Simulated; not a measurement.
Reactions of CH₆AlFSi, SMILES `F[CH2][AlH][SiH3]`.

Computed with an electronic-structure code on PBE0-D4/def2-TZVP structures; ΔE is electronic, products minus reactants. CCSD(T)/CBS adds triple-zeta CCSD(T) − MP2 to the extrapolated MP2 energy (def2 sets, frozen cores). This one scheme is used for every species. DFT in def2-TZVPP. For Se outer-core shells are correlated without core-valence functions, which leaves a few kJ/mol of doubt a bond. Scalar relativity is left out up to krypton. One conformer a species, not always the lowest. Close contacts that the SMILES don't draw, and that count in the energies: H···Al 1.82 Å in `[AlH2][SiH2][O][AlH][SiH3]`.

```json
{"reaction": "`F[CH2][AlH][SiH3]` + `[AlH2][SiH2]O[SiH3]` → `[AlH2][SiH2][O][AlH][SiH3]` + `FC[SiH3]`", "ωB97X-V (kJ/mol)": "-110", "MP2/CBS(def2) (kJ/mol)": "-117", "CCSD(T)/CBS(def2) (kJ/mol)": "-113"}
{"reaction": "`F[CH2][AlH][SiH3]` + `O[SiH]1CS1` → `[OH][AlH][CH2]F` + `[SiH3][SiH]1CS1`", "ωB97X-V (kJ/mol)": "-43", "MP2/CBS(def2) (kJ/mol)": "-52", "CCSD(T)/CBS(def2) (kJ/mol)": "-46"}
{"reaction": "`F[CH2][AlH][SiH3]` + HCl → `[SiH3][AlH][Cl]` + `CF`", "ωB97X-V (kJ/mol)": "-192", "MP2/CBS(def2) (kJ/mol)": "-201", "CCSD(T)/CBS(def2) (kJ/mol)": "-194"}
{"reaction": "`F[CH2][AlH][SiH3]` + `C=NC=N` → `C=N/C=N/[SiH3]` + `F[CH2][AlH2]`", "ωB97X-V (kJ/mol)": "-31", "MP2/CBS(def2) (kJ/mol)": "-43", "CCSD(T)/CBS(def2) (kJ/mol)": "-29"}
{"reaction": "`F[CH2][AlH][SiH3]` → `[CH3][AlH][SiH2]F`", "ωB97X-V (kJ/mol)": "-224", "MP2/CBS(def2) (kJ/mol)": "-248", "CCSD(T)/CBS(def2) (kJ/mol)": "-235"}
{"reaction": "`F[CH2][AlH][SiH3]` + H₂O → `[OH][AlH][CH2]F` + SiH₄", "ωB97X-V (kJ/mol)": "-139", "MP2/CBS(def2) (kJ/mol)": "-146", "CCSD(T)/CBS(def2) (kJ/mol)": "-136"}
{"reaction": "`F[CH2][AlH][SiH3]` + `O[SiH2][SeH]` → `FCO[SiH2][SeH]` + `[AlH2][SiH3]`", "ωB97X-V (kJ/mol)": "19", "MP2/CBS(def2) (kJ/mol)": "31", "CCSD(T)/CBS(def2) (kJ/mol)": "27"}
{"reaction": "`F[CH2][AlH][SiH3]` + H₂O → `[OH][AlH][SiH3]` + `CF`", "ωB97X-V (kJ/mol)": "-164", "MP2/CBS(def2) (kJ/mol)": "-168", "CCSD(T)/CBS(def2) (kJ/mol)": "-163"}
{"reaction": "`F[CH2][AlH][SiH3]` → `F[CH2][AlH2]` + `[SiH2]`", "ωB97X-V (kJ/mol)": "255", "MP2/CBS(def2) (kJ/mol)": "257", "CCSD(T)/CBS(def2) (kJ/mol)": "245"}
{"reaction": "`F[CH2][AlH][SiH3]` + H₂ → `[CH3][AlH][SiH3]` + H–F", "ωB97X-V (kJ/mol)": "-127", "MP2/CBS(def2) (kJ/mol)": "-149", "CCSD(T)/CBS(def2) (kJ/mol)": "-142"}
```

Largest T1 diagnostic: 0.015, for `C=N/C=N/[SiH3]`.

Wall times of runs on species here (2 to 13 atoms): PBE0-D4/def2-TZVPP single point (24 runs), 0.05 to 7 s each; wB97X-V/def2-TZVPP single point (24 runs), 0.15 to 15 s each; PBE0-D4/def2-TZVP relaxation (24 runs), 0.15 to 96 s each; CCSD(T)/def2-TZVPP single point (24 runs), 0.1 s to 15 min each; PBE0-D4/def2-TZVP vibrational analysis (21 runs), 0.15 s to 5 min each. They ran on 2 to 4 threads of various Arm Neoverse and Intel Xeon processors (where recorded). Some hosts were shared, and the program was a development build.
